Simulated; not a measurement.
Start from `C/C=[CH]/[GeH3]` and change one atom or group to get `C=CC`.

PBE0-D4/def2-TZVP geometries, multiplicity 1.

Scalar relativity is left out up to krypton.

```csv
property,`C/C=[CH]/[GeH3]`
HOMO–LUMO gap (PBE0/def2-TZVPP) / eV,7.46
zero-point energy (PBE0-D4/def2-TZVP) / kJ/mol,245.1
LUMO energy (B3LYP/def2-TZVPP) / eV,-0.23
HOMO–LUMO gap (PBE/def2-TZVPP) / eV,5.34
size of the dipole moment (PBE/def2-TZVPP) / D,1.21
HOMO energy (ωB97M-V/def2-TZVPP) / eV,-9.67
```

**Question.** What does the change do to each property? (An estimate is asked.)

**Answer.** The calculation gave: 
```csv
property,`C=CC`,shift
HOMO–LUMO gap (PBE0/def2-TZVPP) / eV,7.82,0.36
zero-point energy (PBE0-D4/def2-TZVP) / kJ/mol,209.3,-35.8
LUMO energy (B3LYP/def2-TZVPP) / eV,0.20,0.43
HOMO–LUMO gap (PBE/def2-TZVPP) / eV,5.64,0.30
size of the dipole moment (PBE/def2-TZVPP) / D,0.44,-0.77
HOMO energy (ωB97M-V/def2-TZVPP) / eV,-9.64,0.03
```

With PBE0 the HOMO rises by 0.09 eV and the LUMO rises by 0.46 eV, so the gap widens by about 0.37 eV. PBE moves the HOMO by 0.12 eV and ωB97M-V by 0.03 eV. The zero-point energy changes by -35.8 kJ/mol with -9 modes. Dipoles are sizes alone; their direction can turn.

Positive LUMOs are unbound, so they and the gaps depend on the basis.

B3LYP here is the variant with VWN-RPA as its local correlation; programs differ in this.

Wall-clock times of runs on species here (9 to 12 atoms): PBE0-D4/def2-TZVPP single point (2 runs), 1.2 to 4.1 s each; B97M-V/def2-TZVPP single point (2 runs), 3.1 to 11 s each; PBE0-D4/def2-TZVP relaxation (2 runs), 17 to 27 s each; PBE0-D4/def2-TZVP vibrational analysis (2 runs), 38 s to 2.7 min each. They ran on 2 to 4 threads of Arm Neoverse V1 (where recorded). Some hosts were shared, so the times are rough. The program was a development build.
